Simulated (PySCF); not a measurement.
Al2(mu-OH)2(F)4 (Al2F4H2O2), SMILES [Al]([OH])([F])[F].[Al]([F])([OH])[F] (of the two monomers; the molecule is their bridged dimer), neutral, multiplicity 1.

Geometry optimised at B3LYP-D3(BJ)/def2-SVP. A frequency run showed that this geometry is not a minimum. The isomer is the one that the SMILES or the coordinates give; other isomers of the formula were not compared. The values are those of a single conformer.

Level of theory: r2SCAN/def2-TZVP run with PySCF.

Symmetry labels are those of the subgroup D2h that the program uses (full group D2h).

**Question.** List the valence orbital energies around the gap with their symmetry. (The exact figures need the calculation; the answer reports its results.)

**Answer.** 
```csv
orbital,symmetry,energy (eV)
HOMO−7,B3u,-10.13
HOMO−6,Ag,-10.12
HOMO−5,B1u,-9.99
HOMO−4,B2g,-9.87
HOMO−3,Au,-9.83
HOMO−2,B3g,-9.59
HOMO−1,B1g,-9.47
HOMO,B2u,-9.40
LUMO,Ag,-1.28
LUMO+1,B3u,-0.03
LUMO+2,B1u,0.61
LUMO+3,Ag,1.02
```
